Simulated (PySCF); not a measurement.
Compound: C4H10B2.
Z-matrix (Å and degrees, GFN2-xTB geometry), rows numbered from 1:
```
B 
C   1  1.5789
B   2  1.5668  1  103.31
C   2  1.5352  1  113.44  3  -124.72
C   4  1.4989  2  113.61  1   -59.60
C   5  1.3185  4  125.62  2    17.93
H   1  1.1707  2  120.22  3   -84.37
H   1  1.1704  2  119.97  3    89.86
H   2  1.0947  1  107.93  3   114.75
H   3  1.1702  2  120.60  1  -102.26
H   3  1.1695  2  119.91  1    76.84
H   4  1.0946  2  109.86  1   178.74
H   4  1.0940  2  109.81  1    61.51
H   5  1.0836  4  114.60  2  -162.95
H   6  1.0819  5  121.34  4    -0.51
H   6  1.0769  5  122.43  4   178.77
```

The closed-shell ground state was solved at several levels (PySCF, density fitting, gas phase, non-relativistic).

| level | basis functions | total energy (Eh) | HOMO (eV) | LUMO (eV) | gap (eV) | dipole (D) |
| --- | --- | --- | --- | --- | --- | --- |
| B3LYP/pcJ-1 | 262 | -208.0972 | -7.39 | -2.42 | 4.97 | 1.01 |
| CAM-B3LYP/def2-SVPD | 200 | -207.7852 | -8.98 | -1.12 | 7.86 | 0.99 |

Problem. Estimate the row for PBE0/pcSseg-1, a basis of 152 functions; the other rows only guide the guess.

Solution. Total energy -207.7637 Eh, HOMO -7.63 eV, LUMO -2.22 eV, gap 5.41 eV, dipole 0.98 D.

Problem. Over all these levels, which gives the widest orbital gap and which the narrowest?

Solution. CAM-B3LYP/def2-SVPD (range-separated hybrid) has the widest, 7.86 eV, and B3LYP/pcJ-1 (global hybrid, 20 % exact exchange) the narrowest, 4.97 eV. Functional and basis both differ between the two, so the spread mixes both effects.

Problem. How far do the dipole and the HOMO energy spread over the levels?

Solution. The dipole runs from 0.98 to 1.01 D (mean 0.99 D) and the HOMO from -8.98 to -7.39 eV.

One conformer stands for the species.

Wall time of the runs with 16 atoms in the input: TDDFT CAM-B3LYP/def2-SVPD, 20 s on one thread of AMD EPYC 9R45; PBE0/pcSseg-1 NMR shielding, 50 s on one thread of Intel Xeon at 2.5 GHz; B3LYP/pcJ-1 indirect spin-spin coupling, 2 min on one thread of Intel Xeon at 2.5 GHz. This isn't a like-for-like benchmark. The hosts were shared, so the times are rough.
